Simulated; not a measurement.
Calculated with an electronic-structure code (gas phase, PBE0-D4/def2-TZVP geometries, no zero-point term in ΔE). CCSD(T)/CBS adds triple-zeta CCSD(T) − MP2 to the extrapolated MP2 energy (def2 sets, frozen cores). This one scheme is used for every species. Functionals use def2-TZVPP. Each species was taken in one conformer, which may not be the lowest.

`[NH2][Al]([F])[Cl]` + CH₃NH₂ → `C[NH][Al]([F])[Cl]` + NH₃  (ligand exchange at the Al–N bond)

```
             level  ΔE (kJ/mol)  difference from CCSD(T)/CBS
         revPBE-D4         -0.8                         -1.0
           BLYP-D4         -1.2                         -1.4
        r2SCAN0-D4          1.4                          1.2
          BHLYP-D4          1.1                          0.9
      CAM-B3LYP-D4          1.3                          1.1
           ωB97X-V          1.4                          1.2
           ωB97M-V          1.3                          1.1
            B2PLYP          1.6                          1.4
               PBE          1.2                          1.0
            revPBE          2.1                          1.9
       HF/def2-SVP          4.8                          4.6
     HF/def2-TZVPP          6.2                          6.0
SCS-MP2/def2-TZVPP          0.0                         -0.2
CCSD(T)/def2-TZVPP         -0.4                         -0.6
      HF/CBS(def2)          6.4                          6.2
    CCSD/CBS(def2)          1.4                          1.2
       CCSD(T)/CBS          0.2                            0
```

Largest T1 diagnostic among the species: 0.011.

Leaving LDA and LC-ωPBE aside and taking each functional with its dispersion term where it has one, the values spread over 2.8 kJ/mol, from BLYP-D4 to B2PLYP. The D4 term adds −3.1 kJ/mol with B3LYP and −1.9 kJ/mol with PBE0; it sums over pairs of atoms, weighted by their polarisabilities, and B3LYP, whose exchange is more repulsive, gets the larger term. In def2-TZVPP, CCSD(T) changes the Hartree–Fock value by −6.6 kJ/mol (the triples alone add −1.2 kJ/mol) and MP2 changes it by −7.1 kJ/mol.

B3LYP here is the variant with VWN-RPA as its local correlation; programs differ in this.

CCSD(T)/CBS has its own doubt, a few kJ/mol and more with outer-core shells, so smaller differences from it don't rank the levels.

Wall times of runs on species here (4 to 9 atoms): LC-wPBE/def2-TZVPP single point, 0.75 s on 2 threads; BLYP-D4/def2-TZVPP single point (4 runs), 0.46 to 1.6 s each on 2 to 4 threads; BHLYP-D4/def2-TZVPP single point (4 runs), 0.97 to 2.2 s each on 2 to 4 threads; r2SCAN0-D4/def2-TZVPP single point (4 runs), 0.86 to 3.7 s each on 2 to 4 threads; wB97M-V/def2-TZVPP single point (4 runs), 1.9 to 8.5 s each on 2 to 4 threads; PBE0-D4/def2-TZVP vibrational analysis (4 runs), 7.5 to 91 s each on 2 to 4 threads. They ran on AMD EPYC 7R13 or Arm Neoverse V2 (where recorded). Some hosts were shared with other jobs. The program was a development build.
